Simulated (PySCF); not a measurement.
Stepwise substitution at one centre (Sn C2H5-H). Gas-phase values, no solvent. One relaxed conformer stands for each flexible species; it need not be the lowest. Strings in code marks are SMILES.

Calculation: PBE-D3(BJ)/def2-TZVP // B3LYP-D3(BJ)/def2-SVP run with PySCF. Excitations are Tamm–Dancoff values on a coarser integration grid. The basis has no diffuse functions, so Rydberg states are missing or too high.

```
species                                                                                              HOMO (eV)  T1 excitation (TDA) (eV)  S1 oscillator strength  LUMO (eV)
---------------------------------------------------------------------------------------------------  ---------  ------------------------  ----------------------  ---------
0 of 4 C2H5 replaced by H (`[Sn]([CH2]C)([CH2]C)([CH2]C)[CH2]C`)                                         -5.86                         ?                       ?      -0.30
1 of 4 C2H5 replaced by H                                                                                -6.02                      5.63                       ?      -0.18
2 of 4 C2H5 replaced by H (`[CH2]([SnH2][CH2]C)C` (C–C–Sn–C torsion -180°, C–Sn–C–C torsion -178°))      -6.19                         ?                   0.008      -0.29
3 of 4 C2H5 replaced by H (`C[CH2][SnH3]`)                                                               -6.64                      5.79                   0.064      -0.46
4 of 4 C2H5 replaced by H (`[SnH4]`)                                                                     -7.92                         –                       –      -0.40
```

**Question.** Complete the blanks.

**Answer.** 
- 0 of 4 C2H5 replaced by H (`[Sn]([CH2]C)([CH2]C)([CH2]C)[CH2]C`), T1 excitation (TDA) (eV): 5.42
- 0 of 4 C2H5 replaced by H (`[Sn]([CH2]C)([CH2]C)([CH2]C)[CH2]C`), S1 oscillator strength: 0.012
- 1 of 4 C2H5 replaced by H, S1 oscillator strength: 0.006
- 2 of 4 C2H5 replaced by H (`[CH2]([SnH2][CH2]C)C` (C–C–Sn–C torsion -180°, C–Sn–C–C torsion -178°)), T1 excitation (TDA) (eV): 5.68
